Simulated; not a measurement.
Results of a calculation; reference values are marked as such.
I XXXVI, 18 electrons, occupied as [Ar] (the NIST ground configuration). Level of theory: Dirac Kohn-Sham, LDA (Slater exchange, VWN5 correlation), spin-unpolarised, spherical densities, finite nucleus; Fermi nuclear charge, rms radius 4.75 fm (a radial shooting solver on a logarithmic mesh with Libxc functionals).

Unscreened Slater integrals over Kohn-Sham orbitals (hartree). Large and small components are both included.

\begin{tabular}{lr}
integral & value \\ \hline
F0(3p3/2,3p3/2) & 3.1858 \\
F2(3p3/2,3p3/2) & 1.5980 \\
F0(3p3/2,3p1/2) & 3.2356 \\
G2(3p3/2,3p1/2) & 1.6077 \\
F0(3p3/2,3s1/2) & 3.1517 \\
G1(3p3/2,3s1/2) & 2.0424 \\
F0(3p3/2,2p3/2) & 4.2206 \\
F2(3p3/2,2p3/2) & 1.0749 \\
G0(3p3/2,2p3/2) & 0.42788 \\
G2(3p3/2,2p3/2) & 0.46964 \\
F0(3p1/2,3p1/2) & 3.2890 \\
F0(3p1/2,3s1/2) & 3.1988 \\
G1(3p1/2,3s1/2) & 2.0334 \\
F0(3p1/2,2p3/2) & 4.3362 \\
G2(3p1/2,2p3/2) & 0.46541 \\
F0(3s1/2,3s1/2) & 3.1260 \\
F0(3s1/2,2p3/2) & 4.0969 \\
G1(3s1/2,2p3/2) & 0.41389 \\
F0(2p3/2,2p3/2) & 8.8387 \\
F2(2p3/2,2p3/2) & 4.2115 \\
\end{tabular}

The run behind this took 0.05 s (wall time) on one thread (processor not recorded).
